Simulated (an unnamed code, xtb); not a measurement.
# ClGaGeH5N: which of two structures lies lower

We compare X, a singlet given by its coordinates, with Y, a singlet given by its coordinates. Both are isolated molecules in the gas phase, relaxed with PBE0-D3(BJ)/def2-SVP.

X (Å):

```xyz
9

Cl   -2.0022   -1.9927    2.3281
Ga   -1.3233   -1.8035    0.2758
Ge    1.1395   -0.5501    0.0150
N    -0.8262    0.0898    0.0527
H    -2.0161   -2.5262   -0.9067
H    -1.1320    0.5599   -0.7970
H    -1.0477    0.6798    0.8536
H     0.4125   -2.1032    0.4019
H     0.9339   -0.9232   -1.5249
```

Close contacts (Å): Cl1–Ga2 2.17, Ga2–Ge3 2.78, Ga2–N4 1.97, Ge3–N4 2.07, Ga2–H5 1.55, Ga2–H8 1.77, Ge3–H8 1.76, Ge3–H9 1.60, N4–H6 1.02, N4–H7 1.02.

Y (Å):

```xyz
9

Cl   -0.4039    1.9229   -1.1469
Ga    0.4254    0.7195    0.4485
Ge   -0.6729   -1.8342    0.5995
N     0.9698   -1.0031   -0.3431
H     1.3510    1.3111    1.5458
H    -1.5730   -1.3741   -0.6277
H    -0.8494   -0.2014    1.2466
H     1.8602   -1.4033   -0.0545
H     0.9168   -1.0178   -1.3607
```

Close contacts (Å): Cl1–Ga2 2.16, Ga2–Ge3 2.78, Ga2–N4 1.97, Ge3–N4 2.07, Ga2–H5 1.55, Ga2–H7 1.76, Ge3–H6 1.59, Ge3–H7 1.77, N4–H8 1.02, N4–H9 1.02.

Energies in hartree; the thermal terms are from PBE0-D3(BJ)/def2-SVP harmonic frequencies (ideal gas, rigid rotor, one conformer each, 298.15 K, 1 atm) and include the zero-point energy:

|  | X | Y |
| --- | --- | --- |
| E, CCSD(T)/def2-SVP | −4515.653199 | −4515.652464 |
| E, MP2/def2-SVP | −4515.604037 | −4515.603271 |
| E, MP2/def2-TZVPP | −4516.483718 | −4516.482621 |
| zero-point energy | 0.051388 | 0.051388 |
| H(298 K) − E | 0.059187 | 0.059181 |
| G(298 K) − E | 0.018585 | 0.018642 |

Q: Correct the CCSD(T) difference for the basis set by the MP2 change, then work out ΔE, ΔE₀, ΔH and ΔG for X → Y in kcal/mol (1 Eh = 627.51 kcal/mol) and the equilibrium ratio [Y]/[X].

A: 1. Differences Y − X: CCSD(T) +0.000735, MP2 in the small set +0.000766, MP2 in the large set +0.001097 Eh.
2. ΔE = +0.000735 + (+0.001097 − (+0.000766)) = +0.001066 Eh = +0.67 kcal/mol.
3. ΔE₀ = ΔE + ΔZPE = +0.001066 + (+0.000000) Eh = +0.67 kcal/mol.
4. ΔH = ΔE + (−0.000006) Eh = +0.67 kcal/mol.
5. ΔG = ΔE + (+0.000057) Eh = +0.70 kcal/mol, so ΔS = (ΔH − ΔG)/T = −0.6 J/(mol K).
6. kT = 0.9442 mEh, so K = [Y]/[X] = exp(−ΔG/kT) = exp(−1.19) ≈ 0.3.

The two are too close for this level to say which is favoured. An error of 1 kcal/mol in ΔG would change K by a factor of 5.4. Mirror images and further conformers aren't counted.

Other levels gave ΔE = +0.7 (PBE0-D3(BJ)/def2-SVP); +0.6 (HF/def2-SVP); +0.5 (MP2/def2-SVP); +0.5 (CCSD(T)/def2-SVP) kcal/mol. The correlated steps freeze 24 core orbitals; the filled d shell of Ga and Ge is correlated, in a basis made for valence electrons. Programs: unnamed code.

Timing: 14 timed runs behind this (inputs of 9 atoms) took 0.11 s to 2.7 min of wall time each (median 9.2 s), on 2 threads of Intel Xeon 6975P-C (Granite Rapids). The hosts were shared, and the unnamed code was a development build.
